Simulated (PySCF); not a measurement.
Level of theory: B3LYP-D3(BJ)/def2-TZVP // PBE0-D3(BJ)/def2-SVP (PySCF). Isolated molecules, 0 K electronic values unless said otherwise. One relaxed conformer stands for a flexible species; it need not be the lowest. B3LYP has the VWN-RPA correlation part, as in Gaussian. Delta-SCF ions had no search for a lower state. Excitations are Tamm–Dancoff values on a coarser integration grid. The basis has no diffuse functions, so Rydberg states are missing or too high.

Reference species: [Al(CH3)3(H2O)] (neutral, multiplicity 1).

The S1 oscillator strength is 0.011 and the HOMO is -6.69 eV. The S1 excitation (TDA) is 5.13 eV. The vertical ionisation energy (Delta-SCF) comes out as 8.83 eV.

Changed species: [Al(CH3)3(NCH)] (adduct with NCH; the reference has adduct with H2O).

Task: What does the change do to the S1 oscillator strength, HOMO, S1 excitation (TDA) and vertical ionisation energy (Delta-SCF)?

Result: the S1 oscillator strength falls by 0.011, to 0.000; the HOMO increases by 0.14 eV, to -6.55 eV; the S1 excitation (TDA) falls by 1.04 eV, to 4.09 eV; the vertical ionisation energy (Delta-SCF) drops by 0.18 eV, to 8.65 eV.
